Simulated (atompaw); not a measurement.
## Cutoff test, beryllium (Be), PAW (atompaw)

```json
{
 "Element": "Be",
 "Generator": "atompaw 4.2.0.5",
 "Type": "PAW",
 "Functional": "LDA (PW92)",
 "Relativity": "non-relativistic",
 "Frozen core": "[He]",
 "Valence charge": "2",
 "Reference configuration": "2s2 2p0",
 "Partial waves": "2s (bound): rc 3.00 bohr; 2s channel at 1.7 Ry: rc 1.85 bohr; 2p (bound, empty): rc 3.00 bohr; 2p channel at 0.45 Ry: rc 3.00 bohr; 3d channel at 0.25 Ry: rc 3.00 bohr; 3d channel at 1.25 Ry: rc 3.00 bohr",
 "Local potential": "ultrasoft scheme with l = 3 at 0.5 Ry, radius 2.70 bohr",
 "Core correction": "smooth core density matched at 1.55 bohr",
 "Augmentation charge": "besselshape compensation charge, radius 2.40 bohr; PAW radius 3.00 bohr; waves and projectors: custom rrkj vanderbiltortho"
}
```

The pseudo-atom Hamiltonian at the reference potential is diagonalised in spherical Bessel functions j_l(qr) that vanish at 20 bohr, with q² up to the cutoff. All-electron valence levels (Ry): 2s -0.4115, 2p -0.1544.

Task: How do the lowest levels (Ry) of each channel move with the cutoff, and are there ghosts?

Result:

```
cutoff (Ry)     s #1     p #1    p #2    d #1    f #1  Σ f·Δε (mRy)
          8  -0.4115  -0.1543  0.0396  0.0662  0.1140           0.0
         10  -0.4115  -0.1544  0.0395  0.0662  0.1140           0.0
        400  -0.4116  -0.1544  0.0395  0.0662  0.1140           0.0
```

Result: no extra level below or beside the all-electron valence levels (s, p, d, f tested); 10 mRy is reached at 6 Ry and 1 mRy at 6 Ry.

Run time: the atompaw run behind this took 0.29 s on one thread (processor not recorded).
